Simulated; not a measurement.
`C[Se][SiH2][Se]C` from Hartree–Fock to CCSD(T)

```xyz
13

C    -1.682   -1.073    1.240
Se   -1.745    0.680    0.372
Si   -0.501    0.138   -1.444
Se    1.562   -0.629   -0.899
C     2.148    0.944    0.105
H    -2.081   -0.938    2.243
H    -2.295   -1.784    0.690
H    -0.650   -1.416    1.293
H    -0.445    1.392   -2.239
H    -1.106   -0.964   -2.235
H     3.070    0.665    0.611
H     2.335    1.773   -0.575
H     1.388    1.213    0.837
```

The species carries charge 0 and has multiplicity 1. Correlated methods include outer-core shells of Se, which these sets cover unevenly. Scalar relativity is left out up to krypton. All single points use the PBE0-D4/def2-TZVP geometry. It is one conformer, not always the lowest. Frozen core, restricted reference, the Gaussian-basis code of the program.

```
     basis      HF (Eh)  MP2 corr.
  def2-SVP  -5168.31675   -0.86306
def2-TZVPP  -5169.10700   -1.03110
def2-QZVPP  -5169.21420   -1.67031
```

Question: Estimate the CCSD correlation energy and the (T) correction in each basis where they were run (hartree).

Answer: 
```tsv
basis	CCSD corr.	(T)
def2-SVP	-0.91309	-0.02672
```

Wall times of runs on this molecule (13 atoms): PBE0-D4/def2-SVP single point, 2.8 s; MP2/def2-TZVPP single point, 10 s; MP2/def2-QZVPP single point, 60 s; PBE0-D4/def2-TZVP vibrational analysis, 7.8 min. They ran on 4 threads of Intel Xeon Platinum 8175M. The hosts were shared, so the times are rough. The program was a development build.
